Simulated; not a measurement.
Reactions of CH6S2Si (`CS[SiH2]S`).

Gas-phase electronic energies from the program, PBE0-D4/def2-TZVP geometries. CBS: MP2 limit from def2 TZ/QZ plus the TZ coupled-cluster correction, frozen cores. This one scheme is used for every species. Functionals use def2-TZVPP. B3LYP here is the variant with VWN-RPA as its local correlation; programs differ in this. One conformer a species, not always the lowest.

| reaction | MP2/CBS(def2) (eV) | B3LYP-D4 (eV) | r2SCAN-D4 (eV) |
| --- | --- | --- | --- |
| `CS[SiH2]S` + `OCO` → `OCO[SiH2]S` + CH₃SH | -0.29 | -0.34 | -0.30 |
| `CS[SiH2]S` + H₂ → `[SiH3]S` + CH₃SH | 0.63 | 0.50 | 0.56 |
| `CS[SiH2]S` + `BN[SiH2][SiH3]` → `BN(C)[SiH2][SiH3]` + `S[SiH2]S` | 0.27 | 0.25 | 0.27 |
| `CS[SiH2]S` + CH₃OH → `CO[SiH2]SC` + H₂S | -0.36 | -0.42 | -0.37 |
| `CS[SiH2]S` + NH₃ → `N[SiH2]S` + CH₃SH | 0.20 | 0.15 | 0.18 |
| `CS[SiH2]S` + `CNC` → `CN(C)[SiH2]S` + CH₃SH | 0.07 | 0.04 | 0.10 |
| `CS[SiH2]S` + `CC(O)Cl` → `COC(C)Cl` + `S[SiH2]S` | 0.37 | 0.29 | 0.31 |
| `CS[SiH2]S` + HCl → `S[SiH2]Cl` + CH₃SH | -0.31 | -0.33 | -0.32 |
| `CS[SiH2]S` + H₂ → `CS[SiH3]` + H₂S | 0.61 | 0.48 | 0.55 |

Task: Give the CCSD(T)/CBS values in the same order. (An estimate is asked.)

Result: The calculation gave: -0.32, 0.51, 0.24, -0.39, 0.16, 0.05, 0.32, -0.32, 0.50 eV.

Largest T1 diagnostic: 0.013, for `BN[SiH2][SiH3]`.

Wall-clock times of runs on species here: PBE0-D4/def2-TZVP vibrational analysis (18 runs), 0.15 s to 4.5 min each. They ran on 2 to 4 threads of various AMD EPYC, Arm Neoverse and Intel Xeon processors (where recorded), plus one NVIDIA H100 GPU for one of the runs. Some shared hosts and GPUs; development build.
